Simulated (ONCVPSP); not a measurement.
Building the ONCV potential for cerium (LDA (Perdew-Zunger), scalar-relativistic).

* Element: Ce (Z = 58)
* Generator: ONCVPSP 4.0.1
* Type: optimised norm-conserving Vanderbilt (ONCV)
* Functional: LDA (Perdew-Zunger)
* Relativity: scalar-relativistic
* Frozen core: [Kr] 4d10
* Valence charge: 12
* Reference configuration: 4f1 5s2 5p6 5d1 6s1 (charge +1)
* Partial waves: 5s+6s: rc 2.90 bohr, ncon 4, nbas 9, qcut 3.9 1/bohr, 2 projectors; 5p: rc 2.65 bohr, ncon 4, nbas 8, qcut 6 1/bohr, 2 projectors, debl 2.9 Ha; 5d: rc 3.50 bohr, ncon 5, nbas 10, qcut 3.6 1/bohr, 1 projector; 4f: rc 1.90 bohr, ncon 4, nbas 8, qcut 8.2 1/bohr, local
* Local potential: the f channel
* Core correction: Teter function, fcfact 4, rcfact 1.45

All-electron outer shells of the reference configuration (LDA (Perdew-Zunger), scalar-relativistic, ld1.x):

```json
{"shell": "4d", "level (eV)": "-116.44", "outermost node (bohr)": "0.31", "outermost maximum (bohr)": "0.66"}
{"shell": "5s", "level (eV)": "-46.70", "outermost node (bohr)": "0.75", "outermost maximum (bohr)": "1.37"}
{"shell": "5p", "level (eV)": "-29.25", "outermost node (bohr)": "0.81", "outermost maximum (bohr)": "1.53"}
{"shell": "4f", "level (eV)": "-11.59", "outermost node (bohr)": "–", "outermost maximum (bohr)": "0.71"}
{"shell": "5d", "level (eV)": "-8.75", "outermost node (bohr)": "0.92", "outermost maximum (bohr)": "2.15"}
{"shell": "6s", "level (eV)": "-8.75", "outermost node (bohr)": "1.80", "outermost maximum (bohr)": "3.50"}
```

Calculated quality:

- Cutoffs needed: 31 Ha and 43 Ha (the cutoffs (Ha) at which the residual kinetic energy of the hardest occupied pseudo-wave falls to 1 and 0.1 mHa per electron)
- Ghost test: ghosts flagged at negative energy: p at -18.3 eV; GHOST(+) flagged for s at 136.6 eV, d at 557.9 eV; a true bound ghost makes a file unfit for plane-wave use
- Largest excitation error: -33 meV (all-electron minus pseudo) for 4f1 5s2 5p6 5d1 6s1 6p1, out of 4 test configurations
- rms error of d²Exc/dni dnj: 11.37 mHa without and 4.64 mHa with the model core

Generation and tests took about 3.5 s on one core of a shared server CPU.
